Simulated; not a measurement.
The input:
Input:
```yaml
crystal:
  periodic: [false, false, false]
  atoms:
    - {symbol: P, position_ang: [0.00000000, 0.00000000, 0.00000000]}
basis:
  gaussian:
    orbitals: cc-pVDZ
total_charge: -1
magnetization: {spin_polarized: true, initial_magnetization: 2}
correlation: {method: bccd}
```

### Question
Estimate the coupled-cluster correlation energy (without the perturbative part) that the program with BCCD/cc-pVDZ returns for this input.

### Answer
-0.0944 Eh

### Question
Estimate the number of basis functions that BCCD/cc-pVDZ returns for this input.

### Answer
18

A gas-phase anion may not be bound at this level; its values then depend on the basis.
